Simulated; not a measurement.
Neutral roentgenium, configuration [Rn] 5f14 6d10 7s1 (a chosen configuration; the ground configuration is not known). All-electron calculation, scalar-relativistic Kohn-Sham, r2SCAN, spin-polarised, spherical densities, finite nucleus; open shells are filled with parallel spins first (spin-orbit coupling, left out, can overturn this in heavy ions); meta-GGA in the generalised Kohn-Sham scheme; Fermi nuclear charge, rms radius 6.05 fm (estimated from 0.836 A^(1/3) + 0.57 fm). Program: a radial shooting solver on a logarithmic mesh with Libxc functionals.

X-ray form factor f0, the Fourier transform of the density (f0(0) = 111):

sin(theta)/lambda (1/angstrom),f0 (electrons)
0.05,109.615
0.1,105.909
0.15,100.864
0.2,95.371
0.25,89.963
0.3,84.875
0.4,75.854
0.5,68.254
0.6,61.821
0.8,51.630
1,44.101
1.25,37.293
1.5,32.248
2,24.472

Timing: the run behind this needed 0.35 s (wall time) on one thread (processor not recorded).
